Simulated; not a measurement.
Results of a calculation; reference values are marked as such.
Q: Cf3+, 95 electrons, occupied as [Rn] 5f6 6d2 7p1 (not the ground configuration). Level of theory: Dirac Kohn-Sham, PBE, spin-unpolarised, spherical densities, finite nucleus; open shells are shared between the two j in proportion to 2j + 1; Fermi nuclear charge, rms radius 5.84 fm (estimated from 0.836 A^(1/3) + 0.57 fm) (a radial shooting solver on a logarithmic mesh with Libxc functionals). Some entries of the table are withheld. Estimate them.

| orbital | occ. | eigenvalue (eV) | r(max) (bohr) |
|---|---|---|---|
| 1s1/2 | 2 | -135157.6 | 0.007213 |
| 2s1/2 | 2 | -25910.49 | 0.04398 |
| 2p1/2 | 2 | -25076.98 | 0.03075 |
| 2p3/2 | 4 | -19811.53 | 0.04050 |
| 3s1/2 | 2 | -6710.156 | 0.1246 |
| 3p1/2 | 2 | -6321.459 | 0.1148 |
| 3p3/2 | 4 | -5088.269 | 0.1340 |
| 3d3/2 | 4 | -4472.967 | 0.1025 |
| 3d5/2 | 6 | -4232.401 | 0.1075 |
| 4s1/2 | 2 | -1809.210 | 0.2764 |
| 4p1/2 | 2 | -1628.956 | 0.2716 |
| 4p3/2 | 4 | -1297.191 | 0.3080 |
| 4d3/2 | 4 | -1011.171 | 0.2948 |
| 4d5/2 | 6 | -951.6144 | 0.3050 |
| 4f5/2 | 6 | -574.9794 | 0.2556 |
| 4f7/2 | 8 | -558.6477 | 0.2599 |
| 5s1/2 | 2 | -451.7356 | 0.5646 |
| 5p1/2 | 2 | (1) | 0.5768 |
| 5p3/2 | 4 | (2) | 0.6493 |
| 5d3/2 | 4 | -184.2249 | 0.6888 |
| 5d5/2 | 6 | -171.3769 | 0.7114 |
| 6s1/2 | 2 | -98.9455 | 1.164 |
| 6p1/2 | 2 | -75.4217 | 1.248 |
| 6p3/2 | 4 | -59.3295 | 1.427 |
| 5f5/2 | 2.57143 | -51.1935 | 0.8359 |
| 5f7/2 | 3.42857 | -49.1626 | 0.8507 |
| 6d3/2 | 0.8 | -31.4197 | 1.766 |
| 6d5/2 | 1.2 | -29.8826 | 1.837 |
| 7p1/2 | 0.333333 | -22.4535 | (3) |
| 7p3/2 | 0.666667 | -19.6160 | (4) |

A: 
(1) 5p1/2 eigenvalue (eV): -377.9842
(2) 5p3/2 eigenvalue (eV): -293.0657
(3) 7p1/2 r(max) (bohr): 2.936
(4) 7p3/2 r(max) (bohr): 3.334

The calculation behind this took 0.24 s on one thread (processor not recorded).
